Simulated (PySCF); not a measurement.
**AcSCl, singlet: structure and spectrum**

All numbers come from B3LYP/[Ac Stuttgart RSC 1997 with ECP60, S def2-SVP, Cl def2-SVP], scalar-relativistic core potentials, density fitting, no spin–orbit coupling, PySCF.

The structure is a minimum.

Coordinates in bohr (charge 0 multiplicity 1):
```
Ac   -0.0668    0.0000   -0.6266
S    -4.0373    0.0000    1.9732
Cl    4.1210    0.0000    2.3012
```

```
Point group                                                                   : Cs
Bond lengths                                                                  : Ac–Cl 2.704 Å, Ac–S 2.511 Å
Bond angles                                                                   : Cl–Ac–S 111.8°
Rotational constants                                                          : 0.1549, 0.05345, 0.03974 cm⁻¹
Heat capacity Cp at 298.15 K                                                  : 54.6 J/(mol K)
Rotational symmetry number                                                    : 1
Zero-point energy                                                             : 4.7 kJ/mol
Principal quadrupole moments (Buckingham, traceless) about the centre of mass : -25.10, 7.54, 17.56 D Å
Highest occupied level                                                        : -5.70 eV
Dipole moment                                                                 : 8.86 D
Lowest empty level                                                            : -2.96 eV
Entropy at 298.15 K and 1 bar                                                 : 323.0 J/(mol K)
Enthalpy at 298.15 K above 0 K                                                : 13.86 kJ/mol
Principal polarisabilities                                                    : 59.6, 76.5, 125.5 bohr³
```

Harmonic modes (masses in u: Ac 227.028, S 31.972, Cl 34.969):
```json
{"symmetry": "a'", "ω (cm⁻¹)": "81", "IR (km/mol)": "8.6", "type": "bend"}
{"symmetry": "a'", "ω (cm⁻¹)": "294", "IR (km/mol)": "62.8", "type": "stretch"}
{"symmetry": "a'", "ω (cm⁻¹)": "407", "IR (km/mol)": "56.2", "type": "stretch"}
```

Charges (e):
| atom | Mulliken | Löwdin | polar tensor | Mayer order to Ac1 |
| --- | --- | --- | --- | --- |
| Ac1 | 0.53 | -0.20 | 1.56 | – |
| S2 | -0.25 | 0.12 | -0.87 | 2.55 |
| Cl3 | -0.28 | 0.08 | -0.68 | 1.27 |

Mulliken populations on Ac1 (electrons outside its core potential): s 4.32, p 12.17, d 11.60, f 0.38.

Outer orbital energies (eV). occupied: -19.88, -15.44, -8.65, -8.23, -8.17, -5.99, -5.88, -5.70; empty: -2.96, -1.79, -1.75, -0.95.

Formally Ac is in oxidation state +3, with 0 electrons left for the f, d and s shells; the Mulliken f population is 0.38.

This need not be the most stable arrangement of these atoms. Spin–orbit coupling, left out here, can matter for elements this heavy.

The final relaxation and frequency run took of the order of 4 core-minutes on a shared host.
